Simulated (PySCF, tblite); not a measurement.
Isomers of C5H7NO2Si. Calculated harmonic vibrations of the isolated species, GFN2-xTB (tblite), most abundant isotopes, no scaling. Errors from tens to a few hundred cm⁻¹ against measured bands are possible. Modes of hydrogen on silicon can be 10 to 20 % off. One conformer each.

Electronic energies: PBE0/pcSseg-1 single points on the GFN2-xTB geometries (PySCF, gas phase).

```csv
SMILES,"electronic energy, lowest = 0 (kcal/mol)"
C/C=C(/C#N)O[SiH2]C=O,29.4
CO[C@@H](C#N)[SiH2]C=C=O,42.2
C[SiH2]/C=C(\C#N)OC=O,29.6
C=C[C@@H](C=O)O[SiH2]C#N,20.9
C[C@@H]1[SiH2]Oc2conc21,26.1
C=NC1=CCOC(=O)[SiH2]1,37.7
C=NC1=C[SiH2]OC(=O)C1,0.0
C=Cc1nocc1O[SiH3],46.3
```

How do GFN2-xTB zero-point energies change the relative energies?

```tsv
SMILES	ZPE (kcal/mol)	of it from modes above 1550 cm⁻¹	electronic (kcal/mol)	with ZPE, lowest = 0 (kcal/mol)	lowest mode (cm⁻¹)	rings
C=NC1=C[SiH2]OC(=O)C1	68.5	35.3	0.0	0.0	62	1
C=C[C@@H](C=O)O[SiH2]C#N	67.2	36.3	20.9	19.6	38	0
C[C@@H]1[SiH2]Oc2conc21	70.7	33.1	26.1	28.3	65	2
C/C=C(/C#N)O[SiH2]C=O	66.5	36.0	29.4	27.4	31	0
C[SiH2]/C=C(\C#N)OC=O	66.5	36.1	29.6	27.6	18	0
C=NC1=CCOC(=O)[SiH2]1	67.9	35.1	37.7	37.1	47	1
CO[C@@H](C#N)[SiH2]C=C=O	66.4	34.3	42.2	40.1	25	0
C=Cc1nocc1O[SiH3]	67.2	32.4	46.3	45.0	50	1
```

The zero-point energies span 4.3 kcal/mol, from `CO[C@@H](C#N)[SiH2]C=C=O` to `C[C@@H]1[SiH2]Oc2conc21`. The lowest isomer stays, but the order above it changes.

And how do the electronic energies of GFN2-xTB itself compare?

`C=NC1=C[SiH2]OC(=O)C1` 0.0; `C=C[C@@H](C=O)O[SiH2]C#N` 42.7; `C[C@@H]1[SiH2]Oc2conc21` 3.2; `C/C=C(/C#N)O[SiH2]C=O` 40.2; `C[SiH2]/C=C(\C#N)OC=O` 58.7; `C=NC1=CCOC(=O)[SiH2]1` 49.6; `CO[C@@H](C#N)[SiH2]C=C=O` 62.7; `C=Cc1nocc1O[SiH3]` 14.8 kcal/mol, lowest = 0. Against the energies above, taken from the same isomer `C=NC1=C[SiH2]OC(=O)C1`, the largest difference is 31.5 kcal/mol.

What do entropy and thermal enthalpy add at 298.15 K and 1 bar (rigid rotor, harmonic oscillator, one conformer each)?

```
                  SMILES  point group  symmetry number  S (cal/(mol K))  H − H(0) (kcal/mol)  ZPE + H − H(0) − TS (kcal/mol)
   C=NC1=C[SiH2]OC(=O)C1           C1                1             95.5                 6.52                            46.6
C=C[C@@H](C=O)O[SiH2]C#N           C1                1            102.8                 7.34                            43.9
 C[C@@H]1[SiH2]Oc2conc21           C1                1             89.6                 5.86                            49.8
   C=NC1=CCOC(=O)[SiH2]1           C1                1             96.9                 6.72                            45.8
       C=Cc1nocc1O[SiH3]           Cs                1             97.9                 6.69                            44.7
```

Not tabulated: `C/C=C(/C#N)O[SiH2]C=O` (point group not settled); `C[SiH2]/C=C(\C#N)OC=O` (lowest mode only 18 cm⁻¹); `CO[C@@H](C#N)[SiH2]C=C=O` (lowest mode only 24 cm⁻¹).

Wall times with 16 atoms in the input: PBE0/pcSseg-1 NMR shielding in PySCF (8 runs), 30 to 71 s each. They ran on one thread of various Arm Neoverse processors. Each time covers all that its run computed. The hosts were shared, so the times are rough.
